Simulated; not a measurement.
O4+, 4 electrons, occupied as 1s1.75 2s2 3d0.25 (fractional occupations, a model configuration). Method: scalar-relativistic Kohn-Sham, PBEsol, spin-polarised, spherical densities, point nucleus; open shells are filled with parallel spins first; computed with a radial shooting solver on a logarithmic mesh with Libxc functionals.

X-ray form factor f0, the Fourier transform of the density (f0(0) = 4):

| sin(theta)/lambda (1/angstrom) | f0 (electrons) |
|---|---|
| 0.05 | 3.941 |
| 0.1 | 3.777 |
| 0.15 | 3.545 |
| 0.2 | 3.280 |
| 0.25 | 3.008 |
| 0.3 | 2.743 |
| 0.4 | 2.270 |
| 0.5 | 1.901 |
| 0.6 | 1.641 |
| 0.8 | 1.357 |
| 1 | 1.214 |
| 1.25 | 1.067 |
| 1.5 | 0.914 |
| 2 | 0.627 |

The calculation behind this took 0.09 s of wall time on one thread (processor not recorded).
